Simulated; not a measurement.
Results of a calculation; reference values are marked as such.
Species: In+. Configuration: [Kr] 4d10 5s1.75 5p0.25 (fractional occupations, a model configuration). Level of theory: Dirac Kohn-Sham, BLYP, spin-unpolarised, spherical densities, point nucleus; open shells fill j = l - 1/2 first (a radial shooting solver on a logarithmic mesh with Libxc functionals).

X-ray form factor f0, the Fourier transform of the density (f0(0) = 48):

| sin(theta)/lambda (1/angstrom) | f0 (electrons) |
|---|---|
| 0.05 | 47.257 |
| 0.1 | 45.281 |
| 0.15 | 42.603 |
| 0.2 | 39.682 |
| 0.25 | 36.786 |
| 0.3 | 34.045 |
| 0.4 | 29.241 |
| 0.5 | 25.447 |
| 0.6 | 22.582 |
| 0.8 | 18.738 |
| 1 | 16.034 |
| 1.25 | 13.088 |
| 1.5 | 10.518 |
| 2 | 7.123 |

The calculation behind this took 0.15 s on one thread of Arm Neoverse V2. The host was shared with other jobs, which can slow a run.
